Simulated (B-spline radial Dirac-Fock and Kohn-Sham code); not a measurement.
# Photoelectron lines of Sg⁵⁺ at 174 eV

System: Sg⁵⁺, configuration [Rn] 5f14 6d1 (predicted ground configuration).

Input file task.json (cfg lists n, l and occupation; rrms is the nuclear radius in fm):

```json
{"items": [{
  "Z": 106,
  "q": 5,
  "cfg": [[1, 0, 2], [2, 0, 2], [2, 1, 6], [3, 0, 2], [3, 1, 6], [3, 2, 10], [4, 0, 2], [4, 1, 6], [4, 2, 10], [4, 3, 14], [5, 0, 2], [5, 1, 6], [5, 2, 10], [5, 3, 14], [6, 0, 2], [6, 1, 6], [6, 2, 1]],
  "A": 269,
  "rrms": 5.9666,
  "do": ["binding", "quiet", "photo"],
  "hv": [27.8, 68.8, 78.7, 87.2, 174.0, 247.0, 279.0, 536.0, 610.0, 1470.0, 1770.0, 1910.0, 3260.0, 3510.0, 3620.0, 6930.0, 8270.0, 15600.0, 16800.0, 23400.0, 35200.0, 40200.0, 120000.0, 157000.0]
}]}
```

Command: `python xray_run.py task.json out`

Level of theory: a relativistic central-field model (Hartree-Slater potential of the initial state, Latter tail, multipole expansion of the photon field, Dirac-Fock thresholds); an atomic code on a B-spline grid. The asymmetry parameter β is from the dipole term alone. Kinetic energies are from the vacuum level. Open shells are spread statistically over j, without multiplet splitting.

```
  subshell  electrons  binding (eV)  kinetic (eV)  σ (kb)      β
O6 (5f5/2)          6         93.97         80.03    3830   0.57
O7 (5f7/2)          8         90.36         83.64       ?      ?
   P1 (6s)          2         157.2         16.78    87.0  -0.71
P2 (6p1/2)          2         122.5         51.53     238   1.67
P3 (6p3/2)          4         94.72         79.28     156  -0.25
P4 (6d3/2)        0.4         58.17         115.8    6.97   1.73
P5 (6d5/2)        0.6         56.32         117.7    8.84   1.19
```

Problem. What are σ and β for O7 (5f7/2)?

Solution. σ = 4320 kb, the largest of all subshells and 50 % of the total, and β = 0.67.

At such low photon energies correlation between channels can change these cross sections by tens of per cent.

Run: 12 s of CPU time on 1 thread of Neoverse-N1 (shared host), peak memory 0.46 GiB.

Values without a named source are computed, but for edge energies of neutral atoms, which are taken from tables.
